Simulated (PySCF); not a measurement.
**Mt⁹³⁺ (meitnerium, charge +93) across methods**

[Ne] 3s2 3p4, high-spin 3P determinant. Computed with PySCF 2.14 in an even-tempered Gaussian basis (16 s from 38 bohr⁻², ratio 2.5; 13 p from 49 bohr⁻², ratio 2.5; 4 d from 190 bohr⁻², ratio 2.7; 4 f from 290 bohr⁻², ratio 2.7), with scalar relativity by spin-free X2C-1e.

```tsv
method	E (hartree)	mean ε 3s β (eV)	mean ε 3p α (eV)	mean ε 3p β (eV)	Σ⟨r²⟩ (bohr²)	⟨S²⟩
r2SCAN	-31018.47	-17754.8	-15563.1	-15524.6	0.1018	2.000
PBE0	-31019.06	-17776.4	-15578.7	-15542.0	0.1018	2.000
UHF	-31011.48578	-17853.8	-15655.0	-15612.6	0.1018	2.000
M06-2X	-31020.92	-17797.4	-15604.3	-15568.9	0.1018	2.000
LDA	-30995.57	-17740.5	-15547.7	-15512.0	0.1018	2.000
PBE	-31021.37	-17749.8	-15552.7	-15517.8	0.1018	2.000
PW91	-31022.86	-17751.4	-15553.7	-15519.3	0.1018	2.000
```

Spin-orbit coupling is strong in this species (close to jj coupling), so the high-spin LS determinant is a model state, not a physical level.
